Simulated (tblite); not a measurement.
C7H7F3N2.
Numbering: `[CH2:1]=[CH:2][C:3]([CH:4]=[CH2:5])=[N:6]/[N:7]=[CH:8]/[C:9]([F:10])([F:11])[F:12]` (hydrogens: H13, H14 on C1; H15 on C2; H16 on C4; H17, H18 on C5; H19 on C8)

A start from a force field or distance geometry was refined with GFN2-xTB geometry optimisation, gas phase (tblite). Values at the start:

```json
{"coordinate": "C1=C2", "start": "1.317 Å"}
{"coordinate": "C1–H13", "start": "1.114 Å"}
{"coordinate": "C1–H14", "start": "1.083 Å"}
{"coordinate": "C2–C3", "start": "1.457 Å"}
{"coordinate": "C2–H15", "start": "1.099 Å"}
{"coordinate": "C3=N6", "start": "1.299 Å"}
{"coordinate": "C4=C5", "start": "1.340 Å"}
{"coordinate": "C4–H16", "start": "1.091 Å"}
{"coordinate": "C5–H17", "start": "1.068 Å"}
{"coordinate": "C5–H18", "start": "1.096 Å"}
{"coordinate": "N6–N7", "start": "1.415 Å"}
{"coordinate": "N7=C8", "start": "1.315 Å"}
{"coordinate": "C8–C9", "start": "1.485 Å"}
{"coordinate": "C8–H19", "start": "1.104 Å"}
{"coordinate": "C9–F10", "start": "1.369 Å"}
{"coordinate": "C9–F11", "start": "1.383 Å"}
{"coordinate": "C2–C3–N6", "start": "116.4°"}
{"coordinate": "C3–C4–C5", "start": "116.3°"}
{"coordinate": "C3–N6–N7", "start": "120.8°"}
{"coordinate": "N6–N7–C8", "start": "114.5°"}
{"coordinate": "N7–C8–C9", "start": "121.9°"}
{"coordinate": "C8–C9–F10", "start": "108.8°"}
{"coordinate": "C8–C9–F11", "start": "108.1°"}
{"coordinate": "F10–C9–F11", "start": "113.3°"}
{"coordinate": "C1–C2–C3–C4", "start": "3°"}
{"coordinate": "C2–C3–N6–N7", "start": "1°"}
{"coordinate": "N6–N7–C8–C9", "start": "180°"}
{"coordinate": "N7–C8–C9–F10", "start": "-45°"}
```

How do these coordinates change at the GFN2-xTB level?

```
  coordinate  GFN2-xTB (Å or °)  change
       N6–N7              1.250  -0.165
       N7=C8              1.270  -0.045
      C9–F11              1.345  -0.038
      C1–H13              1.076  -0.038
      C9–F10              1.335  -0.034
      C5–H18              1.077  -0.019
      C8–H19              1.087  -0.017
       C3=N6              1.282  -0.017
      C2–H15              1.084  -0.015
      C4–H16              1.079  -0.012
       C4=C5              1.328  -0.012
       C1=C2              1.328  +0.011
       C8–C9              1.494  +0.009
      C5–H17              1.076  +0.008
      C1–H14              1.077  -0.006
       C2–C3              1.462  +0.005
    N6–N7–C8              132.6   +18.1
    C3–N6–N7              135.7   +14.9
    C3–C4–C5              123.8    +7.5
  F10–C9–F11              107.1    -6.2
   C8–C9–F10              113.6    +4.8
    C2–C3–N6              120.3    +3.9
   C8–C9–F11              111.7    +3.6
    N7–C8–C9              118.4    -3.5
N7–C8–C9–F10                -17     +28
 C2–C3–N6–N7                -12     -13
 C1–C2–C3–C4                 15     +12
 N6–N7–C8–C9                169     -11
```

The energy falls by 1.167 eV over 94 L-BFGS steps, the largest force on an atom goes from 3.15 to 0.008 eV/Å, and the atoms move by 0.443 Å rms after alignment. The bond that changes most is N6–N7 (both ends C=N nitrogen), which shortens by 0.165 Å. Bonds longer at the end by more than 0.005 Å: 3 of 18; shorter: 13. Among the dihedrals that turn most is H19–C8–C9–F12, from -108° to -75°. Rotational constants go from 1757, 424.3, 372.5 to 1817, 401.5, 350.7 MHz.

Its lowest GFN2-xTB frequency is 10 cm⁻¹, too small to tell a flat minimum from a shallow saddle. One conformer, not necessarily the lowest. 3 starts were optimised and ended at 0.00, 0.09 and 0.82 kcal/mol (GFN2-xTB); the lowest of these is shown.

These are computed values.
